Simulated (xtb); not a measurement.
xtb input (GFN-FF):

```bash
xtb mol.xyz --gfnff --opt tight --chrg 0 --uhf 1
```
mol.xyz:
```
3

B     -0.63997598    -0.46592118    -0.04260013
Br    -0.74773772     1.20691781    -0.91323489
Br     0.83916286    -1.14035765     0.91932062
```

Output:

```
-----------------------------------------------------------
     |                   =====================                   |
     |                           x T B                           |
     |                   =====================                   |
     |                         S. Grimme                         |
     |          Mulliken Center for Theoretical Chemistry        |
     |                    University of Bonn                     |
      -----------------------------------------------------------

   xtb is free software: you can redistribute it and/or modify it under
   the terms of the GNU Lesser General Public License as published by
   the Free Software Foundation, either version 3 of the License, or
   (at your option) any later version.

   xtb is distributed in the hope that it will be useful,
   but WITHOUT ANY WARRANTY; without even the implied warranty of
   MERCHANTABILITY or FITNESS FOR A PARTICULAR PURPOSE.  See the
   GNU Lesser General Public License for more details.

   Cite this work as:
   * C. Bannwarth, E. Caldeweyher, S. Ehlert, A. Hansen, P. Pracht,
     J. Seibert, S. Spicher, S. Grimme, WIREs Comput. Mol. Sci., 2020, 11,
     e01493. DOI: 10.1002/wcms.1493

   for GFN2-xTB:
   * C. Bannwarth, S. Ehlert and S. Grimme., J. Chem. Theory Comput., 2019,
     15, 1652-1671. DOI: 10.1021/acs.jctc.8b01176
   for GFN1-xTB:
   * S. Grimme, C. Bannwarth, P. Shushkov, J. Chem. Theory Comput., 2017,
     13, 1989-2009. DOI: 10.1021/acs.jctc.7b00118
   for GFN0-xTB:
   * P. Pracht, E. Caldeweyher, S. Ehlert, S. Grimme, ChemRxiv, 2019, preprint.
     DOI: 10.26434/chemrxiv.8326202.v1
   for GFN-FF:
   * S. Spicher and S. Grimme, Angew. Chem. Int. Ed., 2020, 59, 15665-15673.
     DOI: 10.1002/anie.202004239

   for ALPB and GBSA implicit solvation:
   * S. Ehlert, M. Stahn, S. Spicher, S. Grimme, J. Chem. Theory Comput.,
     2021, 17, 4250-4261. DOI: 10.1021/acs.jctc.1c00471

   for ddCOSMO and CPCM-X implicit solvation:
   * M. Stahn, S. Ehlert, S. Grimme, J. Phys. Chem. A,
     2023, XX, XXXX-XXXX. DOI: 10.1021/acs.jpca.3c04382

   for DFT-D4:
   * E. Caldeweyher, C. Bannwarth and S. Grimme, J. Chem. Phys., 2017,
     147, 034112. DOI: 10.1063/1.4993215
   * E. Caldeweyher, S. Ehlert, A. Hansen, H. Neugebauer, S. Spicher,
     C. Bannwarth and S. Grimme, J. Chem. Phys., 2019, 150, 154122.
     DOI: 10.1063/1.5090222
   * E. Caldeweyher, J.-M. Mewes, S. Ehlert and S. Grimme, Phys. Chem. Chem. Phys.
     2020, 22, 8499-8512. DOI: 10.1039/D0CP00502A

   for sTDA-xTB:
   * S. Grimme and C. Bannwarth, J. Chem. Phys., 2016, 145, 054103.
     DOI: 10.1063/1.4959605

   in the mass-spec context:
   * V. Asgeirsson, C. Bauer and S. Grimme, Chem. Sci., 2017, 8, 4879.
[...]
     iter. time                 ...        0 min,  0.000 sec
 * total energy  :    -0.1700538 Eh     change       -0.1174539E-06 Eh
   gradient norm :     0.0000025 Eh/α   predicted    -0.7574904E-07 ( -35.51%)
   displ. norm   :     0.0007291 α      lambda        0.8182279E-09
   maximum displ.:     0.0005206 α      in ANC's #1, #2, #3, ...

   *** GEOMETRY OPTIMIZATION CONVERGED AFTER 14 ITERATIONS ***

------------------------------------------------------------------------
 total energy gain   :        -0.0089922 Eh       -5.6427 kcal/mol
 total RMSD          :         0.8896207 a0        0.4708 Å
 total power (kW/mol):        -1.6863641 (step)-9752.7223 (real)
------------------------------------------------------------------------

 ANCopt (total)                0 d,  0 h,  0 min,  0.002 sec
 optimizer setup                ...        0 min,  0.000 sec (  6.580%)
 model hessian                  ...        0 min,  0.000 sec ( 10.830%)
 ANC generation                 ...        0 min,  0.000 sec (  9.795%)
 coordinate transformation      ...        0 min,  0.000 sec (  2.361%)
 single point calculation       ...        0 min,  0.001 sec ( 21.681%)
 optimization log               ...        0 min,  0.000 sec ( 14.452%)
 hessian update                 ...        0 min,  0.000 sec (  1.672%)
 rational function              ...        0 min,  0.000 sec ( 14.098%)

================
 final structure:
================
3
 xtb: 6.7.1 (edcfbbe)
B           -0.18314713687549       -0.13333645794249       -0.01219122824603
Br          -1.11899763945076        1.25191639829913       -1.09339756616309
Br           0.75359393632625       -1.51794096035663        1.06907439440912

 Bond Distances (Angstroems)
 ---------------------------
B1-Br2=1.9909        B1-Br3=1.9909        Br2-B1=1.9909        Br3-B1=1.9909
 Br B  Rav=1.9909 sigma=0.0000  Rmin=1.9909  Rmax=1.9909     2

 selected bond angles (degree)
 --------------------
Br3-B1-Br2=179.97

 selected dihedral angles (degree)
 ---------------------------------

           -------------------------------------------------
          |                Final Singlepoint                |
           -------------------------------------------------
         :::::::::::::::::::::::::::::::::::::::::::::::::::::
         ::                     SUMMARY                     ::
         :::::::::::::::::::::::::::::::::::::::::::::::::::::
         :: total energy              -0.170053773087 Eh    ::
         :: gradient norm              0.000002500830 Eh/a0 ::
         ::.................................................::
         :: bond energy               -0.171981033161 Eh    ::
         :: angle energy               0.000000000860 Eh    ::
         :: torsion energy             0.000000000000 Eh    ::
         :: repulsion energy           0.003954422236 Eh    ::
         :: electrostat energy        -0.000687557408 Eh    ::
         :: dispersion energy         -0.001339605614 Eh    ::
         :: HB energy                  0.000000000000 Eh    ::
         :: XB energy                  0.000000000000 Eh    ::
         :: bonded atm energy          0.000000000000 Eh    ::
         :: external energy            0.000000000000 Eh    ::
         :: add. restraining           0.000000000000 Eh    ::
         :: total charge               0.000000000000 e     ::
         :::::::::::::::::::::::::::::::::::::::::::::::::::::

           -------------------------------------------------
          |                Property Printout                |
           -------------------------------------------------

molecular dipole:
                 x           y           z       tot (Debye)
 q only:       -0.000      -0.000      -0.000       0.000
           -------------------------------------------------
          |                Geometry Summary                 |
           -------------------------------------------------

      molecular mass/u    :      170.6180836
   center of mass at/Å    :       -0.1827301      -0.1330328      -0.0121635
  moments of inertia/u·Å² :        0.3080819E-05   0.6334351E+03   0.6334351E+03
rotational constants/cm⁻¹ :        0.5471802E+07   0.2661304E-01   0.2661304E-01

 * 2 selected distances

     #   Z          #   Z                                           value/Å
     1   5 B        2  35 Br                                      1.9909168 (min)
     1   5 B        3  35 Br                                      1.9909168 (max)

 * 1 distinct bonds (by element types)

   Z      Z             #   av. dist./Å        max./Å        min./Å
   5 B   35 Br          2     1.9909168     1.9909168     1.9909168

optimized geometry written to: xtbopt.xyz

           -------------------------------------------------
          | TOTAL ENERGY               -0.170053773087 Eh   |
          | GRADIENT NORM               0.000002500830 Eh/α |
           -------------------------------------------------
########################################################################
[WARNING] Runtime exception occurred
-1- gfnff_setup: Could not read topology file.
########################################################################

------------------------------------------------------------------------
------------------------------------------------------------------------
 total:
 SCF:
 ANC optimizer:
Note: The following floating-point exceptions are signalling: IEEE_UNDERFLOW_FLAG IEEE_DENORMAL
normal termination of xtb
```
